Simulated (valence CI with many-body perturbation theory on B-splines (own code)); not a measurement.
# Cf²⁶⁺: magnetic and hyperfine properties of the levels

Calculated by configuration interaction combined with many-body perturbation theory (CI+MBPT): four valence electrons over a frozen Dirac-Fock core [Xe] 4f14, a basis of 9 s, 9 p, 10 d, 8 f, 5 g, 3 h, 1 i functions for each j, with the one-electron correlation potential Σ1 (screened to all orders), the two-electron term Σ2, the three-electron term Σ3, Breit, model QED; selected single and double excitations, second order for the rest (own B-spline code, finite nucleus).

The last digits are not significant, and no measured levels were compared; by estimate large intervals hold to a few tenths of a per cent, small ones and those within an open d or f shell to about a per cent. Only levels of the ground parity were solved; by the run's estimate the other parity begins above the list, which can be wrong where configurations are misplaced.

A/g_I is the dipole constant over the nuclear g factor μ/I (μ in nuclear magnetons, uniformly magnetised nucleus), B/Q the quadrupole constant per barn. Both hold the static response of the core; the bare values leave it out. Large factors of s and p1/2 electrons are usually good to 5 to 10 %; those of open d and f shells near neutrality can be off by tens of per cent, and small factors of p3/2, d and f electrons come from cancelling terms and can be off by a factor of two or in sign, in half-filled shells by more. B is blank for J = 1/2, where it vanishes, and for nearly pure S terms. Energies count from the lowest level. Levels with J = 0 are left out.

Levels are named by their leading jj configuration (3d3/2^4 stands for four electrons in 3d with j = 3/2), which in mixed levels can hold well under half, so a name can repeat and another be missing. Letters in brackets count levels of one name in rising energy.

```csv
Level,E (cm⁻¹),g,A/g_I (MHz),A/g_I bare,B/Q (MHz/b),B/Q bare
(5d3/2^3 5d5/2) J=1,113040,1.499,-4480,-1700,3350,2960
(5d3/2^3 5d5/2) J=4,139240,1.069,9670,10500,-369,-837
(5d3/2^3 5d5/2) J=2,142390,1.214,5280,6810,11600,10600
(5d3/2^3 5d5/2) J=3,149100,1.125,8210,9350,8940,7950
(5d3/2^2 5d5/2^2) J=2 [a],245660,1.284,896,2350,6930,6370
(5d3/2^2 5d5/2^2) J=4 [a],251770,1.150,7090,8270,-5630,-5430
(5d3/2^2 5d5/2^2) J=3 [a],253780,1.182,5360,6560,1720,1520
(5d3/2^2 5d5/2^2) J=5,263800,1.086,8660,9440,9460,8450
(5d3/2^2 5d5/2^2) J=1,270870,1.079,10300,11300,1690,1450
(5d3/2^2 5d5/2^2) J=6,271480,1.076,9300,10100,11900,10600
(5d3/2^2 5d5/2^2) J=3 [b],278240,1.072,10000,10900,2440,2200
(5d3/2^2 5d5/2^2) J=4 [b],280700,1.036,10300,10800,-2490,-2100
(5d3/2^2 5d5/2^2) J=2 [b],282500,1.080,9070,9860,5330,4820
(5d3/2^2 5d5/2^2) J=2 [c],307450,0.983,12800,13300,-2190,-2100
(5d3/2^2 5d5/2^2) J=4 [c],316190,1.189,5850,7230,18800,17100
(5d3/2^2 5d5/2^2) J=2 [d],339520,1.120,8520,9640,-6420,-5690
(5d3/2 5d5/2^3) J=4 [a],384460,1.170,5600,6700,-11500,-10600
(5d3/2 5d5/2^3) J=3 [a],386150,1.206,3770,4930,2060,2070
(5d3/2 5d5/2^3) J=1 [a],395890,1.002,9250,9210,4110,3570
(5d3/2 5d5/2^3) J=5,399790,1.143,7050,8130,-7410,-6820
(5d3/2 5d5/2^3) J=6,402380,1.086,8560,9320,15100,14000
(5d3/2 5d5/2^3) J=2 [a],414200,1.065,9880,10600,8640,7590
(5d3/2 5d5/2^3) J=3 [b],418670,1.091,8540,9350,3250,3280
(5d3/2 5d5/2^3) J=1 [b],445030,1.413,-934,1620,-7460,-6650
(5d3/2 5d5/2^3) J=3 [c],446070,1.062,9560,10200,14800,13200
(5d3/2 5d5/2^3) J=4 [b],449280,1.053,9750,10400,14700,13600
(5d3/2 5d5/2^3) J=2 [b],454970,1.123,7830,8840,-19700,-17800
(5d5/2^4) J=4,536370,1.168,5550,6630,-12600,-11300
(5d5/2^4) J=2,554670,1.114,6320,6950,8900,7950
```

Timing: the run behind this needed 2.1 min of wall time on one thread of Arm Neoverse V2. The host was shared with other jobs.
